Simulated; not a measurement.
Total energies of Ni(methallyl)Me(PH3) (C₅H₁₃NiP) from the program at PBE-D4/def2-TZVP, gas phase (1 Eh = 27.2114 eV = 2625.5 kJ/mol). The reference geometry is relaxed at PBE0-D4/def2-SVP.

```tsv
state	geometry	energy (Eh)
charge 0 singlet	reference	-2047.48891
charge 1 doublet	reference	-2047.21393
charge 0 triplet	relaxed at PBE0-D4/def2-SVP	-2047.43390
free Ni atom (triplet)	–	-1508.03861
free C atom (triplet)	–	-37.79597
free H atom (doublet)	–	-0.49962
free P atom (quartet)	–	-341.10299
```

Problem. Work out the vertical ionisation energy to the doublet.

Solution. E(charge 1 doublet) − E(charge 0 singlet) = -2047.21393 − (-2047.48891) = 0.27498 Eh = 7.48 eV. For comparison, −ε of the highest occupied level is 4.39 eV at this level, 3.09 eV less.

Problem. Which of the charge 0 states is lowest, and how far above it are the others?

Solution. The singlet. triplet: -2047.43390 − (-2047.48891) = 0.05501 Eh = 144.4 kJ/mol.

Problem. What is the binding energy per atom against free atoms?

Solution. Atoms: 1 × (-1508.03861) + 5 × (-37.79597) + 13 × (-0.49962) + 1 × (-341.10299) = -2044.61651 Eh. Binding: -2044.61651 − (-2047.48891) = 2.87240 Eh = 78.16 eV, or 3.91 eV for each of 20 atoms (no zero-point energy, no counterpoise term).

Timing: 3 timed runs behind this (PBE-D4/def2-TZVP single point; inputs of 20 atoms) took 12 to 21 s of wall time each, on 4 threads of Arm Neoverse N1. Launch command: `dft run in.yaml --threads 4 --pin off --events-out ev --progress --plain --max-ram 8704MiB`. The hosts were shared, so the times are rough. The program was a development build.
